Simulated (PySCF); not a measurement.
Job file and geometry (Å, from GFN2-xTB) of an NMR shielding run on `O=C(O)/C=[C](/F)[GeH2][F]`, C3H4F2GeO2, PySCF, GIAO PBE0/pcSseg-1 NMR shielding, non-relativistic, gas phase; density fitting, a coarse starting grid and PySCF grid level 2 are the driver's defaults:

```
$ OMP_NUM_THREADS=1 python probes_run.py task.json out

{"job": {"kind": "nmr", "xc": "PBE0", "basis": "pcSseg-1"}, "charge": 0, "multiplicity": 1}
O     -0.603992    -1.349003    -0.315880
C     -1.266356    -0.520935     0.273184
O     -2.455843    -0.797174     0.793440
C     -0.840059     0.864411     0.456822
C      0.377829     1.163264     0.013331
F      0.851341     2.409613     0.119963
Ge     1.696354    -0.118646    -0.745914
F      2.104142    -1.158717     0.588087
H     -2.680589    -1.731660     0.653579
H     -1.515019     1.557879     0.933677
H      1.358654    -0.994461    -1.904859
H      2.974737     0.674744    -0.891456
```

Q: What does the program print?

A: 
```
coarse grid: 53808 points
cycle   1  E = -2542.6092888356  dE =  6.692e-01  |g| = 1.416e+00  |ddm| = 3.404e+00
cycle   2  E = -2542.0433770390  dE =  5.659e-01  |g| = 2.263e+00  |ddm| = 2.290e+00
cycle   3  E = -2542.8494294435  dE = -8.061e-01  |g| = 4.058e-01  |ddm| = 1.715e+00
cycle   4  E = -2542.8751967808  dE = -2.577e-02  |g| = 1.376e-01  |ddm| = 3.291e-01
cycle   5  E = -2542.8778526069  dE = -2.656e-03  |g| = 5.415e-02  |ddm| = 1.063e-01
cycle   6  E = -2542.8783332244  dE = -4.806e-04  |g| = 9.155e-03  |ddm| = 3.820e-02
cycle   7  E = -2542.8783447633  dE = -1.154e-05  |g| = 3.940e-03  |ddm| = 7.471e-03
cycle   8  E = -2542.8783478432  dE = -3.080e-06  |g| = 9.035e-04  |ddm| = 3.274e-03
final grid: 113776 points
cycle   9  E = -2542.8783552973  dE =  2.976e-07  |g| = 1.617e-03  |ddm| = 2.685e-03
cycle  10  E = -2542.8783538684  dE =  1.429e-06  |g| = 3.054e-03  |ddm| = 3.518e-03
cycle  11  E = -2542.8783558420  dE = -1.974e-06  |g| = 2.296e-04  |ddm| = 2.296e-03
cycle  12  E = -2542.8783558499  dE = -7.833e-09  |g| = 4.455e-05  |ddm| = 1.505e-04
cycle  13  E = -2542.8783558503  dE = -3.747e-10  |g| = 1.049e-05  |ddm| = 4.090e-05
converged SCF energy = -2542.8783558503

GIAO shielding tensors (ppm)
atom      isotropic    diamagn.    paramagn.     s11        s22        s33       span
  0 O      -53.103     406.921    -460.024   -263.039   -164.516    268.246    531.284
  1 C       11.886     251.508    -239.622    -82.242     37.031     80.868    163.110
  2 O      128.833     390.031    -261.199     -6.922    155.613    237.808    244.730
  3 C       71.399     256.405    -185.006    -31.548    101.014    144.730    176.278
  4 C      -14.724     256.531    -271.255   -122.887     16.896     61.820    184.707
  5 F      241.778     475.309    -233.531     93.519    202.076    429.740    336.221
  6 Ge    1354.549    2752.216   -1397.667   1235.828   1354.739   1473.079    237.251
  7 F      420.376     476.310     -55.934    383.033    407.691    470.405     87.372
  8 H       25.249      30.290      -5.041     20.612     21.845     33.289     12.677
  9 H       25.365      30.580      -5.215     23.230     23.674     29.193      5.964
 10 H       25.485      27.517      -2.032     19.160     21.319     35.976     16.816
 11 H       26.260      26.861      -0.601     20.070     21.438     37.273     17.203
```

Relativistic effects, spin–orbit coupling among them, are left out; they matter for Ge and for the light atoms bonded to it.

Size and cost of the density-fitted run: 180 basis functions, 49 s wall time on 1 thread of an Arm Neoverse N1, shared host; peak memory 0.78 GiB.
